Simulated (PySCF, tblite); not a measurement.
Species: C₅H₈F₂O.
Z-matrix (Å and degrees, GFN2-xTB geometry), rows numbered from 1:
```
F 
C   1  1.3768
O   2  1.3685  1  111.06
C   3  1.4143  2  114.54  1    71.51
C   4  1.5356  3  114.15  2  -177.60
C   5  1.5380  4   89.33  3  -132.82
C   6  1.5323  5   89.03  4    14.11
F   7  1.3721  4  115.50  3  -110.75
H   2  1.0950  1  106.96  3  -117.44
H   2  1.1019  1  105.77  3   123.47
H   4  1.0944  3  110.84  2   -48.13
H   5  1.0857  4  116.03  3   107.29
H   5  1.0864  4  110.56  3   -18.44
H   6  1.0873  5  112.85  4   -98.30
H   6  1.0862  5  116.95  4   133.14
H   7  1.0934  4  113.60  3    13.66
```

Method used: CAM-B3LYP/def2-SVPD in PySCF (dipole) on a GFN2-xTB geometry, gas phase.

Masses are those of the commonest isotopes; rigid-rotor values at the optimised geometry. The values belong to one conformer with, in the numbering `[F:1][CH2:2][O:3][C@@H:4]1[CH2:5][CH2:6][C@H:7]1[F:8]`, F1–C2–O3–C4 72°, C2–O3–C4–C5 -178°, O3–C4–C5–C6 -133°, C4–C5–C6–C7 14°, C5–C6–C7–F8 -132°, O3–C4–C7–C6 131°.

(1) Give the principal moments of inertia and the rotational constants in GHz.

(2) Classify the top.

(3) Is it planar, by Δ = Ic − Ia − Ib?

(4) Give the coordinates in the principal-axis frame, origin at the centre of mass.

(5) Where do the levels up to J = 3 lie, in cm⁻¹?

(6) Which lines would a microwave search look for?

(7) Estimate the classical rotational partition function at 100 K, 200 K and 298.15 K.

Answers

(1) Ia = 147.56, Ib = 381.20, Ic = 469.12 u·Å²; 505379 MHz·u·Å²/I gives 3425, 1326 and 1077 MHz, that is A = 3.4250, B = 1.3258, C = 1.0773 GHz.

(2) An asymmetric top. Ray's parameter κ = (2B − A − C)/(A − C) = -0.788; −1 is the prolate and +1 the oblate limit.

(3) Not planar: Δ = Ic − Ia − Ib = -59.64 u·Å². For a rigid frame Δ = −2 Σ m c², so Σ m c² = 29.82 u·Å² lies off the ab plane: 9.40 from hydrogen and 20.42 from heavier atoms. The atom farthest from that plane is 1.48 Å away.

(4) The sense of each axis is arbitrary; atoms in the order of the calculation.
```json
{"atom": "F1", "mass (u)": "18.998", "a (Å)": "2.608", "b (Å)": "0.241", "c (Å)": "0.619"}
{"atom": "C2", "mass (u)": "12.000", "a (Å)": "1.941", "b (Å)": "0.171", "c (Å)": "-0.583"}
{"atom": "O3", "mass (u)": "15.995", "a (Å)": "0.959", "b (Å)": "-0.781", "c (Å)": "-0.546"}
{"atom": "C4", "mass (u)": "12.000", "a (Å)": "-0.159", "b (Å)": "-0.442", "c (Å)": "0.250"}
{"atom": "C5", "mass (u)": "12.000", "a (Å)": "-1.229", "b (Å)": "-1.540", "c (Å)": "0.331"}
{"atom": "C6", "mass (u)": "12.000", "a (Å)": "-2.310", "b (Å)": "-0.484", "c (Å)": "0.044"}
{"atom": "C7", "mass (u)": "12.000", "a (Å)": "-1.208", "b (Å)": "0.486", "c (Å)": "-0.394"}
{"atom": "F8", "mass (u)": "18.998", "a (Å)": "-1.280", "b (Å)": "1.751", "c (Å)": "0.133"}
{"atom": "H9", "mass (u)": "1.008", "a (Å)": "2.674", "b (Å)": "-0.131", "c (Å)": "-1.338"}
{"atom": "H10", "mass (u)": "1.008", "a (Å)": "1.559", "b (Å)": "1.187", "c (Å)": "-0.772"}
{"atom": "H11", "mass (u)": "1.008", "a (Å)": "0.158", "b (Å)": "-0.071", "c (Å)": "1.229"}
{"atom": "H12", "mass (u)": "1.008", "a (Å)": "-1.298", "b (Å)": "-2.069", "c (Å)": "1.277"}
{"atom": "H13", "mass (u)": "1.008", "a (Å)": "-1.106", "b (Å)": "-2.253", "c (Å)": "-0.479"}
{"atom": "H14", "mass (u)": "1.008", "a (Å)": "-2.805", "b (Å)": "-0.131", "c (Å)": "0.945"}
{"atom": "H15", "mass (u)": "1.008", "a (Å)": "-3.054", "b (Å)": "-0.733", "c (Å)": "-0.708"}
{"atom": "H16", "mass (u)": "1.008", "a (Å)": "-1.092", "b (Å)": "0.593", "c (Å)": "-1.476"}
```

(5) Above 0(0,0):
J = 1: 1(0,1) 0.0802, 1(1,1) 0.1502, 1(1,0) 0.1585
J = 2: 2(0,2) 0.2398, 2(1,2) 0.3022, 2(1,1) 0.3271, 2(2,1) 0.5371, 2(2,0) 0.5378
J = 3: 3(0,3) 0.4775, 3(1,3) 0.5298, 3(1,2) 0.5795, 3(2,2) 0.7776, 3(2,1) 0.7810, 3(3,1) 1.1489, 3(3,0) 1.1489
Those of J = 1 are B + C, A + C and A + B.

(6) The dipole components are |μa| = 1.41 D, |μb| = 0.94 D, |μc| = 1.30 D. The squared components, which scale the intensities, stand as 1.00 : 0.45 : 0.85 (a : b : c). Some lines, for components of 0.1 D or more:

| type | branch | J(Ka,Kc) | MHz | lower level (cm⁻¹) |
| --- | --- | --- | --- | --- |
| a | Q | 2(1,1) ← 2(1,2) | 745 | 0.302 |
| c | Q | 2(1,2) ← 2(0,2) | 1872 | 0.240 |
| c | Q | 1(1,1) ← 1(0,1) | 2099 | 0.080 |
| a | R | 1(0,1) ← 0(0,0) | 2403 | 0.000 |
| b | Q | 2(1,1) ← 2(0,2) | 2617 | 0.240 |
| b | R | 2(0,2) ← 1(1,1) | 2686 | 0.150 |
| b | R | 1(1,1) ← 0(0,0) | 4502 | 0.000 |
| a | R | 2(1,2) ← 1(1,1) | 4558 | 0.150 |
| c | R | 1(1,0) ← 0(0,0) | 4751 | 0.000 |
| a | R | 2(0,2) ← 1(0,1) | 4785 | 0.080 |
| a | R | 2(1,1) ← 1(1,0) | 5055 | 0.158 |
| c | Q | 2(2,1) ← 2(1,1) | 6298 | 0.327 |
| b | Q | 2(2,0) ← 2(1,1) | 6318 | 0.327 |
| b | Q | 2(2,1) ← 2(1,2) | 7043 | 0.302 |
| c | R | 2(1,1) ← 1(0,1) | 7402 | 0.080 |
| c | R | 2(2,0) ← 1(1,0) | 11373 | 0.158 |
| c | R | 2(2,1) ← 1(1,1) | 11601 | 0.150 |
| b | R | 2(2,0) ← 1(1,1) | 11621 | 0.150 |

(7) Point group C1, symmetry number σ = 1; q = (√π/σ)·√((kT/h)³/(ABC)), k/h = 20836.6 MHz/K: 76200 at 100 K, 216000 at 200 K, 392000 at 298.15 K.

Its GFN2-xTB frequencies are all real (lowest 51 cm⁻¹). Zero-point vibration and centrifugal distortion are left out.

Wall time with 16 atoms in the input: TDDFT CAM-B3LYP/def2-SVPD in PySCF, 2.6 min on one thread of Intel Xeon at 2.5 GHz. The hosts were shared, so the times are rough.
